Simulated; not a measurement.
Effect of the nuclear size on neutral oganesson, [Rn] 5f14 6d10 7s2 7p6. Calculated with a radial shooting solver on a logarithmic mesh with Libxc functionals: Dirac Kohn-Sham, LDA (Slater exchange, Perdew-Wang correlation), spin-unpolarised, spherical densities, finite nucleus; Fermi nuclear charge, rms radius 6.14 fm. The rms radius is varied about that value; shifts are against it.

| rms radius (fm) | total energy shift (eV) | density at nucleus (e/bohr^3) | 1s1/2 shift (meV) | 2s1/2 shift (meV) | 6s1/2 shift (meV) | 6p1/2 shift (meV) | 7s1/2 shift (meV) | 7p1/2 shift (meV) | 7p3/2 shift (meV) |
|---|---|---|---|---|---|---|---|---|---|
| 4.9327 | -1860 | 7.673e+07 | -637000 | -147000 | -855 | -165 | -149 | -19.8 | 5.66 |
| 5.7671 | -567 | 6.489e+07 | -194000 | -44700 | -260 | -50.6 | -45.3 | -6.06 | 1.73 |
| 6.1352 | 0 | 6.072e+07 | 0.000 | 0.000 | 0.000 | 0.000 | 0.000 | 0.000 | 0.000 |
| 6.6199 | 743 | 5.596e+07 | 255000 | 58500 | 340 | 66.5 | 59.2 | 7.98 | -2.28 |
| 6.9328 | 1220 | 5.326e+07 | 419000 | 96000 | 558 | 109 | 97.2 | 13.1 | -3.74 |

Slopes of the eigenvalues against <r^2> in GHz/fm^2, as finite differences over the two radii next to the reference (eigenvalue slopes, not the field-shift constants of lines): 1s1/2 1.03e+07, 2s1/2 2360000, 6s1/2 13700, 6p1/2 2680, 7s1/2 2390, 7p1/2 321, 7p3/2 -91.7.

Timing: 5 timed runs behind this needed 0.16 s of wall time each, on one thread (processor not recorded).
